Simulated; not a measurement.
Basis sets compared for the cluster Si4C4⁻. Total charge -1; doublet. Geometry r2SCAN-D4/def2-SVPD. The program on 4 threads of Arm Neoverse V2 on a shared host; times are rough, and most runs start from earlier orbitals.

```xyz
8

Si   -1.507   -0.827    0.992
Si    1.875   -0.724   -1.000
Si   -2.060    1.273    1.899
Si   -0.979   -1.221   -1.467
C     0.740    0.894    0.629
C     0.595   -1.022   -2.178
C    -0.496    0.800    1.160
C     1.832    0.827   -0.034
```

The structure comes from a short search, and lower isomers may exist.

```
            level  functions  energy (Eh)  HOMO (eV)  LUMO (eV)  wall time
 PBE-D4/def2-SVPD        176   -1309.0108      -0.89      -0.32      5.5 s
PBE0-D4/def2-SVPD        176   -1309.0868      -1.68       0.34       10 s
```

Problem. Estimate the rows for PBE-D4/def2-TZVPD (with forces), PBE0-D4/def2-TZVPD.

Solution. 
```tsv
level	functions	energy (Eh)	HOMO (eV)	LUMO (eV)	wall time
PBE-D4/def2-TZVPD (with forces)	320	-1309.5687	-0.92	-0.35	14 s
PBE0-D4/def2-TZVPD	320	-1309.6419	-1.71	0.32	93 s
```
